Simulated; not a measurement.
Reactions of CH$_{4}$FOSTa, SMILES `[CH3][Ta]([OH])([F])=[S]`.

Computed with an electronic-structure code on PBE0-D4/def2-TZVP structures; ΔE is electronic, products minus reactants. CCSD(T)/CBS is the MP2 limit (def2-TZVPP, def2-QZVPP) plus CCSD(T) − MP2 in def2-TZVPP, frozen cores. This one scheme is used for every species. DFT in def2-TZVPP. B3LYP here is the variant with VWN-RPA as its local correlation; programs differ in this. def2 core potentials past Kr. For Ta outer-core shells are correlated without core-valence functions, which leaves a few kJ/mol of doubt a bond. One conformer a species, not always the lowest.

```tsv
reaction	CCSD(T)/CBS(def2) (eV)
`[CH3][Ta]([OH])([F])=[S]` + H₂O → `[CH3][Ta]([OH])([OH])=[S]` + H–F	0.27
`[CH3][Ta]([OH])([F])=[S]` + `C[SiH](O)O[SiH3]` → `[OH][Ta]([OH])([F])=[S]` + `C[SiH](C)O[SiH3]`	?
`[CH3][Ta]([OH])([F])=[S]` + H₂O → `[OH][Ta]([OH])([F])=[S]` + CH₄	-1.52
`[CH3][Ta]([OH])([F])=[S]` + HCl → `[CH3][Ta]([F])(=[S])[Cl]` + H₂O	-0.16
```

Task: Fill in the missing values. (Estimate.)

Result: Computed: `[CH3][Ta]([OH])([F])=[S]` + `C[SiH](O)O[SiH3]` → `[OH][Ta]([OH])([F])=[S]` + `C[SiH](C)O[SiH3]`: -0.35 eV.

Largest T1 diagnostic: 0.020, for `[OH][Ta]([OH])([F])=[S]`.

Wall-clock times of runs on species here (2 to 10 atoms): CCSD(T)/def2-QZVPP single point (4 runs), 0.75 to 4.8 s each on 2 threads; PBE0-D4/def2-TZVP vibrational analysis (8 runs), 0.8 s to 16 min each on 2 to 4 threads. They ran on AMD EPYC 9R45 or Arm Neoverse V2 (where recorded). Some hosts were shared, so the times are rough. The program was a development build.
